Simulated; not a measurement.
Question: The mean radii <r> (bohr) of the occupied orbitals of an atom or ion are listed with their occupations. Calculated with a radial shooting solver on a logarithmic mesh with Libxc functionals: scalar-relativistic Kohn-Sham, BLYP, spin-polarised, spherical densities, finite nucleus; Fermi nuclear charge, rms radius of each element as measured or else 0.836 A^(1/3) + 0.57 fm.

| orbital | occ. | <r> |
|---|---|---|
| 1s up | 1 | 0.01301 |
| 1s down | 1 | 0.01301 |
| 2s up | 1 | 0.05443 |
| 2s down | 1 | 0.05441 |
| 2p up | 3 | 0.05109 |
| 2p down | 3 | 0.05107 |
| 3s up | 1 | 0.1372 |
| 3s down | 1 | 0.1372 |
| 3p up | 3 | 0.1406 |
| 3p down | 3 | 0.1407 |
| 3d up | 5 | 0.1268 |
| 3d down | 3 | 0.1269 |

Name the element and its charge. Open shells, if any, are filled with parallel spins first.

Answer: Z = 95, americium, charge +69: Am69+ in [Ar] 3d8. The 1s radius gives Z: for a bare nucleus <r> = (2 gamma + 1)/(2Z) with gamma = sqrt(1 - (Z/c)^2), 0.01285 bohr for Z = 95, and screening makes it slightly larger (0.01301 here). The occupations add up to 26, and the charge is Z minus that.

The calculation behind this took 0.18 s of wall time on one thread (processor not recorded).
